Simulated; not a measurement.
`[CH3][AlH][Cl]` + `C=[C](C)[GeH2][F]` → `C=[C](C)[AlH][CH3]` + `[F][GeH2][Cl]`  (redistribution)

Gas-phase electronic energies from the program, PBE0-D4/def2-TZVP geometries. CBS: MP2 limit from def2 TZ/QZ plus the TZ coupled-cluster correction, frozen cores. Functionals use def2-TZVPP. For Ge outer-core shells are correlated without core-valence functions, which leaves a few kJ/mol of doubt a bond. Scalar relativity is left out up to krypton. Each species was taken in one conformer, which may not be the lowest.

```
             level  ΔE (kJ/mol)  difference from CCSD(T)/CBS
            PBE-D4         81.1                        -10.5
           PBE0-D4         83.7                         -7.9
           ωB97M-V         84.9                         -6.7
            B2PLYP         85.8                         -5.8
               PBE         80.8                        -10.8
            r2SCAN         86.3                         -5.3
              PBE0         83.6                         -8.0
    MP2/def2-TZVPP         90.8                         -0.8
SCS-MP2/def2-TZVPP         88.8                         -2.8
   CCSD/def2-TZVPP         89.8                         -1.8
     HF/def2-QZVPP         83.7                         -7.9
    MP2/def2-QZVPP         91.7                          0.1
SCS-MP2/def2-QZVPP         89.6                         -2.0
      HF/CBS(def2)         83.4                         -8.2
     MP2/CBS(def2)         93.4                          1.8
    CCSD/CBS(def2)         92.4                          0.8
       CCSD(T)/CBS         91.6                            0
```

Largest T1 diagnostic among the species: 0.011.

In def2-TZVPP, CCSD(T) changes the Hartree–Fock value by +3.8 kJ/mol (the triples alone add −0.8 kJ/mol) and MP2 changes it by +5.6 kJ/mol.

CCSD(T)/CBS has its own doubt, a few kJ/mol and more with outer-core shells, so smaller differences from it don't rank the levels.

Wall-clock times of runs on species here (5 to 14 atoms): PBE0-D4/def2-TZVPP single point (4 runs), 1.9 to 3.7 s each on 2 to 4 threads; B97M-V/def2-TZVPP single point (2 runs), 5.5 to 6 s each on 2 threads; PBE0-D4/def2-TZVP relaxation (4 runs), 8 to 35 s each on 2 to 4 threads; CCSD(T)/def2-TZVPP single point (4 runs), 11 s to 5.8 min each on 2 to 4 threads. They ran on Arm Neoverse V1 or Arm Neoverse V2 (where recorded). Some hosts were shared, so the times are rough. The program was a development build.
